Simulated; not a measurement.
The neptunium ion Np9+, configuration [Hg] 5f1 6p3. Method: scalar-relativistic Kohn-Sham, PBE, spin-unpolarised, spherical densities, point nucleus; computed with a radial shooting solver on a logarithmic mesh with Libxc functionals.

Unscreened Slater integrals over Kohn-Sham orbitals (cm^-1).

integral,value
"F0(5f,5f)",178900
"F2(5f,5f)",92585
"F4(5f,5f)",61679
"F6(5f,5f)",45725
"F0(5f,6p)",145600
"F2(5f,6p)",66825
"G2(5f,6p)",39742
"G4(5f,6p)",30944
"F0(5f,6s)",160170
"G3(5f,6s)",49316
"F0(5f,5d)",200450
"F2(5f,5d)",99658
"F4(5f,5d)",65498
"G1(5f,5d)",120480
"G3(5f,5d)",75224
"G5(5f,5d)",53990
"F0(6p,6p)",129820
"F2(6p,6p)",71786
"F0(6p,6s)",138040
"G1(6p,6s)",88510
"F0(6p,5d)",154820
"F2(6p,5d)",57053
"G1(6p,5d)",17177
"G3(6p,5d)",16905
"F0(6s,6s)",149170
"F0(6s,5d)",173050
"G2(6s,5d)",30941
"F0(5d,5d)",233950
"F2(5d,5d)",124540
"F4(5d,5d)",85147

Derived for the open shells (J is the average intra-shell exchange parameter used in DFT+U). 5f: F4/F2 = 0.666, F6/F2 = 0.494, J = (286 F2 + 195 F4 + 250 F6)/6435 = 7760 cm^-1. 6p: J = F2/5 = 14360 cm^-1.

Cost: the calculation behind this needed 0.18 s (wall time) on one thread (processor not recorded).
